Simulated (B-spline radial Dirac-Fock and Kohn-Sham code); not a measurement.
Ionisation of each subshell: Sg

System: neutral seaborgium, configuration [Rn] 5f14 6d6 (not the ground configuration); nuclear rms radius 5.9666 fm (A = 269).

Input file task.json (cfg lists n, l and occupation; rrms is the nuclear radius in fm):

```json
{"items": [{
  "Z": 106,
  "q": 0,
  "cfg": [[1, 0, 2], [2, 0, 2], [2, 1, 6], [3, 0, 2], [3, 1, 6], [3, 2, 10], [4, 0, 2], [4, 1, 6], [4, 2, 10], [4, 3, 14], [5, 0, 2], [5, 1, 6], [5, 2, 10], [5, 3, 14], [6, 0, 2], [6, 1, 6], [6, 2, 6]],
  "A": 269,
  "rrms": 5.9666,
  "do": ["binding"]
}]}
```

Launch: `python xray_run.py task.json out`

Method: Dirac-Fock ΔSCF + Breit + QED. Computed with a B-spline atomic structure program. Correlation and solid-state effects are left out. Energies are counted from the vacuum level.

All terms are in eV, carry their sign (relaxation lowers the binding energy) and add up to the binding energy; ⟨r⟩ is the mean radius of the orbital in the initial state.

| subshell | −ε (Koopmans) | relaxation | Gaunt | retardation | self-energy | vacuum polarisation | binding energy | ⟨r⟩ (bohr) |
| --- | --- | --- | --- | --- | --- | --- | --- | --- |
| K (1s) | 166092.9 | -125.21 | -885.43 | 86.09 | -627.03 | 197.69 | 164739.0 | 0.011 |
| L1 (2s) | 33083.9 | -76.28 | -117.62 | 9.79 | -114.44 | 35.90 | 32821.3 | 0.045 |
| L2 (2p1/2) | 32064.9 | -83.52 | -195.11 | 15.59 | -20.06 | 7.23 | 31789.0 | 0.035 |
| L3 (2p3/2) | 24087.8 | -73.59 | -111.90 | 29.08 | -10.55 | -0.95 | 23919.9 | 0.048 |
| M1 (3s) | 8817.8 | -45.99 | -25.05 | 2.27 | -26.76 | 8.62 | 8730.9 | 0.118 |
| M2 (3p1/2) | 8344.1 | -48.10 | -40.52 | 2.51 | -5.46 | 1.95 | 8254.5 | 0.109 |
| M3 (3p3/2) | 6424.9 | -42.62 | -22.62 | 6.20 | -3.04 | -0.30 | 6362.5 | 0.131 |
| M4 (3d3/2) | 5700.1 | -46.99 | -17.60 | 1.85 | 1.39 | -0.34 | 5638.4 | 0.112 |
| M5 (3d5/2) | 5352.3 | -45.35 | -12.50 | 2.01 | 0.57 | -0.31 | 5296.7 | 0.118 |
| N1 (4s) | 2483.7 | -24.95 | -6.32 | 0.58 | -7.52 | 2.44 | 2447.9 | 0.253 |
| N2 (4p1/2) | 2258.3 | -25.34 | -10.26 | 0.59 | -1.42 | 0.54 | 2222.4 | 0.249 |
| N3 (4p3/2) | 1718.4 | -22.43 | -5.11 | 1.59 | -0.77 | -0.10 | 1691.5 | 0.289 |
| N4 (4d3/2) | 1367.8 | -23.04 | -3.26 | 0.28 | 0.42 | -0.11 | 1342.1 | 0.281 |
| N5 (4d5/2) | 1275.3 | -22.25 | -1.97 | 0.34 | 0.20 | -0.10 | 1251.5 | 0.292 |
| N6 (4f5/2) | 814.3 | -23.72 | -0.33 | -0.12 | 0.41 | -0.08 | 790.4 | 0.273 |
| N7 (4f7/2) | 788.0 | -23.30 | 0.26 | -0.10 | 0.32 | -0.08 | 765.1 | 0.278 |
| O1 (5s) | 620.4 | -12.84 | -1.57 | 0.13 | -2.10 | 0.69 | 604.7 | 0.510 |
| O2 (5p1/2) | 522.0 | -12.54 | -2.51 | 0.12 | -0.36 | 0.15 | 506.9 | 0.523 |
| O3 (5p3/2) | 376.4 | -10.75 | -1.09 | 0.39 | -0.18 | -0.03 | 364.7 | 0.603 |
| O4 (5d3/2) | 231.2 | -9.99 | -0.49 | 0.03 | 0.11 | -0.03 | 220.8 | 0.650 |
| O5 (5d5/2) | 209.4 | -9.49 | -0.20 | 0.05 | 0.06 | -0.02 | 199.7 | 0.677 |
| O6 (5f5/2) | 40.79 | -7.54 | 0.16 | -0.05 | 0.07 | -0.01 | 33.43 | 0.848 |
| O7 (5f7/2) | 36.83 | -7.28 | 0.25 | -0.04 | 0.05 | -0.01 | 29.80 | 0.872 |
| P1 (6s) | 102.9 | -5.02 | -0.29 | 0.02 | -0.47 | 0.16 | 97.33 | 1.101 |
| P2 (6p1/2) | 69.04 | -4.47 | -0.42 | 0.01 | -0.08 | 0.03 | 64.11 | 1.196 |
| P3 (6p3/2) | 41.76 | -3.20 | -0.13 | 0.06 | -0.03 | -0.01 | 38.46 | 1.457 |
| P4,5 (6d) | 5.61 | -1.26 | 0.00 | 0.00 | 0.00 | 0.00 | 4.35 | 2.601 |

For the deepest level, K (1s), the Breit terms make up -0.485 % of the binding energy, QED -0.261 % and orbital relaxation -0.076 %.
